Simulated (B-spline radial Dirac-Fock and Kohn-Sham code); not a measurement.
# N⁺: non-radiative channels of the 1s vacancy

System: the N⁺ ion, configuration [He] 2s2 2p2, inside a Watson sphere of charge -1 and radius 2.2 Å (a model of the Madelung potential; inside it an electron's potential energy is raised by 6.5 eV).

Method: one-electron (LDA, Dirac) transition rates at Dirac-Fock energies. Computed with a radial finite-basis atomic code. Kinetic energies are configuration averages from the vacuum level; the two-hole energies are estimated from single-hole states. In a light atom the jj labels are a bookkeeping device: LS coupling regroups the channels of one nl pair.

```
transition  kinetic energy (eV)  width (meV)  share (%)
    K-L1L1                343.1         31.3       39.0
    K-L1L2                355.7         11.0       13.7
    K-L1L3                355.7         21.8       27.1
    K-L2L2                364.3        0.394        0.5
    K-L2L3                364.4         10.1       12.5
    K-L3L3                364.4         5.80        7.2
```

The listed channels hold 100 % of the non-radiative rate. Summed by principal shells, of 0.0804 eV in all: KLL 100.0 %.
